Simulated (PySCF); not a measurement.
Stepwise substitution at one centre (Sn Cl-OCH3). All species are isolated molecules in the gas phase. One relaxed conformer stands for each flexible species; it need not be the lowest. Strings in code marks are SMILES.

The LUMO from two functionals at the same geometries (PBE0-D3(BJ)/def2-SVP), both in PySCF: PBE-D3(BJ)/def2-TZVP and TPSSh-D3(BJ)/def2-TZVP. 

| species | PBE-D3(BJ)/def2-TZVP (eV) | TPSSh-D3(BJ)/def2-TZVP (eV) |
|---|---|---|
| 1 of 4 Cl replaced by OCH3 | -3.93 | -3.48 |
| 2 of 4 Cl replaced by OCH3 (`C[O][Sn]([Cl])([Cl])[O]C` (C–O–Sn–Cl torsion 65°, Cl–Sn–O–C torsion -168°)) | -3.49 | -3.01 |
| 3 of 4 Cl replaced by OCH3 (`C[O][Sn]([Cl])([O]C)[O]C`) | -3.06 | -2.54 |
| 4 of 4 Cl replaced by OCH3 (`[O]([Sn]([O]C)([O]C)[O]C)C`) | -2.65 | -2.08 |

Over these rows, drawn at random from the members with no instability flagged (it was tested for open shells, ions and some series alone), PBE minus TPSSh-D3(BJ): mean -0.51 eV, from -0.57 eV to -0.45 eV.
